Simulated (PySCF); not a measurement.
HNP (SMILES N#[PH+]), charge +1, singlet, at a GFN2-xTB geometry; DF-MP2/def2-SVP run with PySCF.

This input is right and runs as meant.

PySCF was given this input:
```python
from pyscf import gto, scf, mp

mol = gto.M(
    atom='''
N    -0.000000   -0.000000   -1.070589
P     0.000000    0.000000    0.380437
H     0.000000    0.000000    1.787577
''',
    basis='def2-svp',
    charge=1,
    spin=0,
    verbose=3,
)

mf = scf.RHF(mol)
mf = mf.density_fit(auxbasis='def2-universal-jkfit')
mf.kernel()

pt = mp.MP2(mf, frozen=6)
pt.kernel()
print('E(MP2) = %.10f' % pt.e_tot)
```

It converges to -395.44370 Eh.

Edit:
```diff
-pt = mp.MP2(mf, frozen=6)
+pt = mf.MP2(frozen=6)
 pt.kernel()
```

Q: What happens when this is run?

A: frozen was passed through mf.MP2(...) on a density-fitted mean field. The run ends without an error, but with the wrong result: -395.45554 Eh against -395.44370 Eh for the correct input (-7.43 kcal/mol). Signs: MP2 correlation energy -0.3188 Eh in place of -0.3070 Eh.

Edit:
```diff
 pt.kernel()
-print('E(MP2) = %.10f' % pt.e_tot)
+print('E(MP2) = %.10f' % pt.e_corr)
```

Q: What does the program do after this edit?

A: pt.e_corr was printed as the total energy. The run ends without an error and prints the correlation energy, -0.30698 Eh, under the name of the total, which is -395.44370 Eh.

Edit:
```diff
-pt = mp.MP2(mf, frozen=6)
+pt = mp.MP2(mf, frozen=[1, 2, 3, 4, 5, 6])
 pt.kernel()
```

Q: Predict the outcome of the edited job.

A: The frozen orbitals were listed from 1, but PySCF counts from 0. The run ends without an error, but with the wrong result: -395.37975 Eh against -395.44370 Eh for the correct input (40.13 kcal/mol). Signs: MP2 correlation energy -0.2430 Eh in place of -0.3070 Eh.

Edit:
```diff
-pt = mp.MP2(mf, frozen=6)
+pt = mp.MP2(mf)
 pt.kernel()
```

Q: Predict the outcome of the edited job.

A: frozen was left out, so core electrons are correlated in a valence basis. The run ends without an error, but with the wrong result: -395.45554 Eh against -395.44370 Eh for the correct input (-7.43 kcal/mol). Signs: MP2 correlation energy -0.3188 Eh in place of -0.3070 Eh.
